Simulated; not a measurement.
Consider the redistribution: `C[S][Ti]([Cl])([Cl])[Cl]` + `[CH3][Ti]([F])([F])[Cl]` → `[CH3][Ti]([Cl])([Cl])[Cl]` + `C[S][Ti]([F])([F])[Cl]`.

Gas-phase electronic energies from the program, PBE0-D4/def2-TZVP geometries. CCSD(T)/CBS is the MP2 limit (def2-TZVPP, def2-QZVPP) plus CCSD(T) − MP2 in def2-TZVPP, frozen cores. DFT in def2-TZVPP. B3LYP here is the variant with VWN-RPA as its local correlation; programs differ in this. HSE06 is defined as in plane-wave codes. For Ti outer-core shells are correlated without core-valence functions, which leaves a few kJ/mol of doubt a bond. Scalar relativity is left out up to krypton. Each species was taken in one conformer, which may not be the lowest.

```
             level  ΔE (kcal/mol)  difference from CCSD(T)/CBS
       LDA (SPW92)            1.2                         -0.6
            PBE-D4            1.3                         -0.5
         revPBE-D4            1.4                         -0.4
           BLYP-D4            1.5                         -0.3
         r2SCAN-D4            0.8                         -1.0
            B97M-V            0.7                         -1.1
           PBE0-D4            1.0                         -0.8
        r2SCANh-D4            0.7                         -1.1
        r2SCAN0-D4            0.7                         -1.1
          BHLYP-D4            0.8                         -1.0
      CAM-B3LYP-D4            0.7                         -1.1
           ωB97X-V            0.4                         -1.4
           ωB97M-V            0.6                         -1.2
            B2PLYP            2.1                          0.3
          PBE-QIDH            1.9                          0.1
               PBE            1.0                         -0.8
            revPBE            0.9                         -0.9
              BLYP            0.9                         -0.9
             B3LYP            0.7                         -1.1
           r2SCANh            0.6                         -1.2
           r2SCAN0            0.6                         -1.2
             HSE06            0.8                         -1.0
             BHLYP            0.3                         -1.5
         CAM-B3LYP            0.4                         -1.4
           LC-ωPBE            0.2                         -1.6
RPA@PBE/def2-TZVPP            1.2                         -0.6
       HF/def2-SVP           -0.4                         -2.2
      MP2/def2-SVP            3.9                          2.1
     CCSD/def2-SVP            0.8                         -1.0
  CCSD(T)/def2-SVP            2.0                          0.2
     HF/def2-TZVPP           -0.7                         -2.5
    MP2/def2-TZVPP            3.3                          1.5
SCS-MP2/def2-TZVPP            2.3                          0.5
   CCSD/def2-TZVPP            0.4                         -1.4
CCSD(T)/def2-TZVPP            1.5                         -0.3
     HF/def2-QZVPP           -0.7                         -2.5
    MP2/def2-QZVPP            3.5                          1.7
SCS-MP2/def2-QZVPP            2.5                          0.7
      HF/CBS(def2)           -0.7                         -2.5
    CCSD/CBS(def2)            0.7                         -1.1
       CCSD(T)/CBS            1.8                            0
```

**Question.** What do rigid-rotor, harmonic-oscillator terms from PBE0-D4/def2-TZVP frequencies (298.15 K, 1 bar) make of the CCSD(T)/CBS value? (An estimate is asked.)

**Answer.** Computed: ΔZPE = 0.0 kcal/mol, ΔH = +1.7 kcal/mol, ΔS = -13 J/(mol·K), ΔG = +2.7 kcal/mol. Modes under 50 cm⁻¹ make the entropy rough.

Largest T1 diagnostic among the species: 0.026, so the coupled-cluster value is less sure than usual.

In def2-TZVPP, CCSD(T) changes the Hartree–Fock value by +2.2 kcal/mol (the triples alone add +1.1 kcal/mol) and MP2 changes it by +4.0 kcal/mol. Leaving LDA and LC-ωPBE aside and taking each functional with its dispersion term where it has one, the values spread over 1.7 kcal/mol, from ωB97X-V to B2PLYP.

CCSD(T)/CBS has its own doubt, a few kJ/mol and more with outer-core shells, so smaller differences from it don't rank the levels.

Wall times of runs on species here (8 to 9 atoms): BLYP-D4/def2-TZVPP single point (4 runs), 2.1 to 2.9 s each on 3 to 8 threads, plus one NVIDIA H100 GPU for one of the runs; PBE0-D4/def2-TZVPP single point (4 runs), 2.5 to 4.6 s each on 3 to 8 threads, plus one NVIDIA H100 GPU for one of the runs; r2SCAN-D4/def2-TZVPP single point (4 runs), 2.9 to 7 s each on 3 to 8 threads, plus one NVIDIA H100 GPU for one of the runs; CCSD(T)/def2-SVP single point (4 runs), 2.7 to 9.5 s each on 3 to 8 threads, plus one NVIDIA H100 GPU for one of the runs; MP2/def2-QZVPP single point (3 runs), 18 to 21 s each on 4 to 8 threads; CCSD(T)/def2-TZVPP single point (4 runs), 10 s to 5.7 min each on 3 to 8 threads, plus one NVIDIA H100 GPU for one of the runs. They ran on various AMD EPYC and Arm Neoverse processors (where recorded). Some hosts and some GPUs were shared, and the program was a development build.
